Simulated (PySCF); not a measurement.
**What settings do to a single point of La(CN)3**

The sound run of La(CN)3 (singlet) uses PySCF 2.14.0, RKS r2SCAN, La lcecp-1-SVP with ECP46, C def2-SVP, N def2-SVP; non-relativistic Hamiltonian with scalar-relativistic core potentials where named; density fitting; no spin-orbit coupling, grid (50, 194), threshold 1e-8 Eh and 55 cycles, at the relaxed geometry:

```xyz
7

La    0.0000    0.0000    0.3614
C     2.4194    0.0000   -0.1823
N     3.5835    0.0000   -0.3206
C    -1.2097    2.0953   -0.1823
N    -1.7917    3.1034   -0.3206
C    -1.2097   -2.0953   -0.1823
N    -1.7917   -3.1034   -0.3206
```

There La1 has a Mulliken charge of 1.45 e and the dipole about the centre of mass is 4.86 D. Each run below changes one thing and starts from free metal ions and neutral atoms unless it says otherwise; with 55 cycles, smearing, a level shift and second-order steps follow where DIIS fails, and their cycles count. Energy shifts count from the sound run. On f atoms grids over 110 angular points are at least (60, 302).

```csv
change,outcome,cycles,energy shift (eV),largest force component (eV/Å),charge on La1 (e),dipole about the centre of mass (D)
threshold 0.001,converged,5,0.0050,0.07,1.47,4.94
"grid (10, 14)",converged,178,-2.55,12.07,0.81,2.24
all coordinates × 0.94,converged,9,1.41,10.22,1.28,4.41
```

(1) How does the run with this change end: start from the bare core Hamiltonian, limit 64 cycles?

Unsound on purpose, so not properties of the compound: grid (10, 14).

Forces carry noise of the integration grid, about 0.01 to 0.03 eV/Å.

No frequency check is given that shows the relaxed geometry to be a minimum.

Results:

(1) outcome converged, cycles 26, energy shift (eV) 0.0000, largest force component (eV/Å) 0.01, charge on La1 (e) 1.45, dipole about the centre of mass (D) 4.86.

Time and hardware: 6 timed runs behind this (inputs of 7 atoms) needed 6 to 86 s of wall time each (median 24 s), on 2 threads of Arm Neoverse V1. The hosts were shared with other jobs, which can slow a run.
